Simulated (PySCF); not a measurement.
Cost against size for one kind of job: GIAO PBE0/pcSseg-1 NMR shielding, non-relativistic, gas phase (PySCF); work: shieldings, charges and field gradients. Hardware: Arm Neoverse N1, one thread, no GPU, shared host. Times come from a shared host and carry two figures at best. Peak memory is the resident size of the whole Python process, interpreter and libraries included.

| species (SMILES) | atoms | electrons | basis functions | SCF cycles | wall time | peak memory |
| --- | --- | --- | --- | --- | --- | --- |
| C=C=C[C@@H](C)F | 13 | 46 | 137 | 14 | 23 s | 0.64 GiB |
| FBCB(F)Br | 9 | 72 | 141 | 11 | 25 s | 0.78 GiB |
| C=C[SiH2][Se]C#N | 11 | 78 | 158 | 12 | 35 s | 0.80 GiB |
| CC(=O)[SiH2]C#C[SiH3] | 15 | 68 | 173 | 15 | 43 s | 0.78 GiB |
| CC(=O)C#C[SiH2][SiH3] | 15 | 68 | 173 | 15 | 43 s | 0.78 GiB |
| C#[C][Ge@@H]([GeH3])[CH2][SiH3] | 16 | 106 | 207 | 12 | 77 s | 0.87 GiB |
| C#C[C@@H]([GeH3])[GeH2][SiH3] | 16 | 106 | 207 | 12 | 71 s | 1.1 GiB |
| C/C(=C\[C@H](C)BF)CCl | 20 | 78 | 215 | 14 | ? | ? |
| CC(C)[Si@@](C)(O)[SiH2]N | 23 | 82 | 225 | 14 | 96 s | 0.95 GiB |

Question: Estimate the withheld figures.

Answer: `C/C(=C\[C@H](C)BF)CCl`: 83 s, 1.0 GiB.

Question: Which species took longest, and how many times the shortest run?

Answer: `CC(C)[Si@@](C)(O)[SiH2]N`, at 96 s: about 4.2 times the shortest (23 s).
